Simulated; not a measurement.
Reactions of C₄H₃F₃, SMILES `FC=CC(F)=CF`.

Program: an electronic-structure code. Geometries: PBE0-D4/def2-TZVP. ΔE: electronic, gas phase. CBS: MP2 limit from def2 TZ/QZ plus the TZ coupled-cluster correction, frozen cores. This one scheme is used for every species. Double bonds are as drawn, so ΔE can hold a change between cis and trans. DFT in def2-TZVPP. For Br outer-core shells are correlated without core-valence functions, which leaves a few kJ/mol of doubt a bond. Scalar relativity is left out up to krypton. One conformer a species, not always the lowest.

```
                                          reaction  B2PLYP (kJ/mol)  PBE-D4 (kJ/mol)  CCSD/CBS(def2) (kJ/mol)
    `F/C=C/C(F)=C\F` + CH₄ → `C/C(F)=C\F` + `C=CF`               19               26                       12
      `F/C=C/C(F)=C\F` + H₂ → `C=C/C(F)=C\F` + H–F              -95              -83                     -109
    `F/C=C/C(F)=C\F` + NH₃ → `N/C=C\F` + `F/C=C/F`               48               49                       47
                 `F/C=C/C(F)=C\F` → `CC#CC(F)(F)F`              -27               -5                      -31
                 `F/C=C/C(F)=C\F` → `FC1C=CC1(F)F`                1                3                      -18
      `F/C=C/C(F)=C\F` + H₂ → `C=C(F)/C=C/F` + H–F             -117             -105                     -129
                   `F/C=C/C(F)=C\F` → `FCC#CC(F)F`               45               69                       41
   `F/C=C/C(F)=C\F` + HBr → `F/C=C(\F)Br` + `C=CF`               60               60                       60
                 `F/C=C/C(F)=C\F` → `FC1=CCC1(F)F`                0               -5                      -17
`F/C=C/C(F)=C\F` + `C#C` → `C#C/C=C/F` + `F/C=C/F`                3                1                        6
```

(1) Give the CCSD(T)/CBS values in the same order. (An estimate is asked.)

Largest T1 diagnostic: 0.013, for `C#C`.

## Answers

(1) The program gave: 15, -106, 50, -28, -16, -126, 45, 59, -15, 7 kJ/mol.

Wall-clock times of runs on species here (2 to 10 atoms): PBE-D4/def2-TZVPP single point (19 runs), 0.1 to 4.7 s each; PBE0-D4/def2-TZVPP single point (19 runs), 0.05 to 6.5 s each; PBE0-D4/def2-TZVP relaxation (19 runs), 0.15 to 74 s each; CCSD(T)/def2-TZVPP single point (19 runs), 0.1 s to 6.1 min each; PBE0-D4/def2-TZVP vibrational analysis (18 runs), 0.15 s to 2.9 min each. They ran on 2 to 4 threads of various AMD EPYC, Arm Neoverse and Intel Xeon processors (where recorded). Some hosts were shared, so the times are rough. The program was a development build.
